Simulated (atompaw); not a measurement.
**Si: PAW (atompaw) pseudisation with PBEsol, scalar-relativistic reference atom.**

atompaw 4.2.0.5 was run on this input:

```
Si 14
GGA-PBESOL scalarrelativistic loggrid 1500 logderivrange -3 5 201
3 3 0 0 0 0
3 1 2
0 0 0
c
c
v
c
v
1
2.15 2.05 1.45 1.30
y
1.25
n
y
0.2
n
custom polynom2 7 10 vanderbiltortho sinc
2 0 troulliermartins
2.15
2.15
2.15
0.65
PWSCFOUT
UPFDX 0.0125d0 UPFXMIN -7.d0 UPFZMESH 14.d0
END
```

Command:

```bash
atompaw < Si.input > Si.log
```

Output (summary file):

```
[... start of the log left out ...]
   3  1      2.0000000E+00 -2.9819808E-01

 Total energy
   Total                    :     -578.59721780122482
   Valence                  :      -45.21484386493677

 PAW parameters:
       lmax =            1
         rc =    2.1508879955750801
        irc =         1043
   rc_shape =    2.0511376878983740
    rc_vloc =    1.4594460495643602
    rc_core =    1.3063543646158686
   Vloc: Norm-conserving Troullier-Martins with l= 2;e=   0.0000E+00
   Projector type: improved polynomial pseudization + Vanderbilt ortho.
   Sinc^2 compensation charge shape zeroed at   2.0511E+00

 Number of basis functions     4
 No.   n  nodes  l      Energy         Cp coeff         Occ
  1    3    2    0   -0.7914843E+00  0.1058433E+03  0.2000000E+01
  2  999    3    0    0.1250000E+01  0.1519342E-01  0.0000000E+00
  3    3    1    1   -0.2981981E+00  0.3343250E+01  0.2000000E+01
  4  999    2    1    0.2000000E+00 -0.1653630E-02  0.0000000E+00

 Eigenvalues of overlap operator (in the basis of projectors):
    1       -9.95861255E-02
    2       -3.74794653E-05
    3        1.23467622E+01
    4        1.32133372E+02

The overlap operator has at least one negative eigenvalue!
It might be not positive definite...
Program is stopping.
This probably means that your projectors are too similar
or that your PAW basis is incomplete.
Advice: try to change your input parameters (f.i. : reference energies).
```

The run stopped because the overlap operator built from these waves and projectors is not positive definite.

The run took about 1.4 s on one core of a shared server CPU.
